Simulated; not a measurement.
Values are calculated unless marked as measured or tabulated.
Q: The mean radii <r> (bohr) of the occupied orbitals of an atom or ion are listed with their occupations. Code: a radial shooting solver on a logarithmic mesh with Libxc functionals. Model: Dirac Kohn-Sham, BLYP, spin-unpolarised, spherical densities, finite nucleus; Fermi nuclear charge, rms radius of each element as measured or else 0.836 A^(1/3) + 0.57 fm.

orbital  occ.      <r>
1s1/2       2  0.01281
2s1/2       2  0.05289
2p1/2       2  0.04253
2p3/2       4  0.05332
3s1/2       2   0.1374
3p1/2       2   0.1286
3p3/2       4   0.1475
3d3/2       4   0.1269
3d5/2       6   0.1324
4s1/2       2   0.2867
4p1/2       2   0.2827
4p3/2       4   0.3139
4d3/2       4   0.3034
4d5/2       6   0.3120
4f5/2       5   0.2856

Name the element and its charge. Open shells, if any, fill j = l - 1/2 first.

A: Z = 96, curium, charge +45: Cm45+ in [Kr] 4d10 4f5. The 1s radius gives Z: for a bare nucleus <r> = (2 gamma + 1)/(2Z) with gamma = sqrt(1 - (Z/c)^2), 0.01264 bohr for Z = 96, and screening makes it slightly larger (0.01281 here). The occupations add up to 51, and the charge is Z minus that.

Run time: the run behind this needed 3.5 s of wall time on one thread (processor not recorded).
